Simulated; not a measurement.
System: BH3, charge 0, multiplicity 3. 
Coordinates optimised at B3LYP-D3(BJ)/def2-TZVP:
```xyz
4

B      0.1196     0.2044     0.0574
H     -1.0397    -0.3250     0.1663
H     -0.1876    -0.9329     0.5557
H      0.6295     0.2360    -1.0091
```
Charge 0, spin multiplicity 3.

Basis-set convergence of Hartree-Fock and MP2 correlation energies (hartree) with the program. Conventions: valence correlation only, UHF/UKS for unpaired electrons, spin-orbit terms neglected. No relativistic terms.

```json
[
 {"basis": "def2-SVPD", "functions": "44", "E(HF)": "-26.24142", "E(corr, MP2)": "-0.08832"},
 {"basis": "def2-TZVPPD", "functions": "88", "E(HF)": "-26.27056", "E(corr, MP2)": "-0.10394"},
 {"basis": "def2-QZVPPD", "functions": "162", "E(HF)": "(withheld)", "E(corr, MP2)": "(withheld)"}
]
```

Fill in the missing entries.


- def2-QZVPPD, E(HF): -26.27215
- def2-QZVPPD, E(corr, MP2): -0.10971
